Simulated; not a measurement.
The hassium ion Hs2+, 106 electrons, occupied as [Rn] 5f14 6d5.25 7s0.75 (fractional occupations, a model configuration). Calculated with a radial shooting solver on a logarithmic mesh with Libxc functionals: scalar-relativistic Kohn-Sham, SCAN, spin-polarised, spherical densities, finite nucleus; open shells are filled with parallel spins first (spin-orbit coupling, left out, can overturn this in heavy ions); meta-GGA in the generalised Kohn-Sham scheme; Fermi nuclear charge, rms radius 5.97 fm (estimated from 0.836 A^(1/3) + 0.57 fm).

Unscreened Slater integrals over Kohn-Sham orbitals (hartree). They are taken over the spin-up orbitals.

| integral | value |
|---|---|
| F0(6d,6d) | 0.47951 |
| F2(6d,6d) | 0.25633 |
| F4(6d,6d) | 0.17139 |
| F0(6d,7s) | 0.40253 |
| G2(6d,7s) | 0.14659 |
| F0(6d,5f) | 0.59936 |
| F2(6d,5f) | 0.17642 |
| F4(6d,5f) | 0.087714 |
| G1(6d,5f) | 0.066564 |
| G3(6d,5f) | 0.057161 |
| G5(6d,5f) | 0.045314 |
| F0(6d,6p) | 0.55335 |
| F2(6d,6p) | 0.26949 |
| G1(6d,6p) | 0.29961 |
| G3(6d,6p) | 0.18864 |
| F0(7s,7s) | 0.36248 |
| F0(7s,5f) | 0.45952 |
| G3(7s,5f) | 0.022259 |
| F0(7s,6p) | 0.43589 |
| G1(7s,6p) | 0.052185 |
| F0(5f,5f) | 1.1262 |
| F2(5f,5f) | 0.56959 |
| F4(5f,5f) | 0.37760 |
| F6(5f,5f) | 0.27970 |
| F0(5f,6p) | 0.80981 |
| F2(5f,6p) | 0.33039 |
| G2(5f,6p) | 0.17213 |
| G4(5f,6p) | 0.13401 |
| F0(6p,6p) | 0.69291 |
| F2(6p,6p) | 0.38141 |

Derived for the open shells (J is the average intra-shell exchange parameter used in DFT+U). 6d: Racah B = F2/49 - 5 F4/441 = 0.003288 hartree, C = 35 F4/441 = 0.01360 hartree, C/B = 4.14, F4/F2 = 0.669, J = (F2 + F4)/14 = 0.03055 hartree.

Cost: the calculation behind this took 0.46 s of wall time on one thread (processor not recorded).
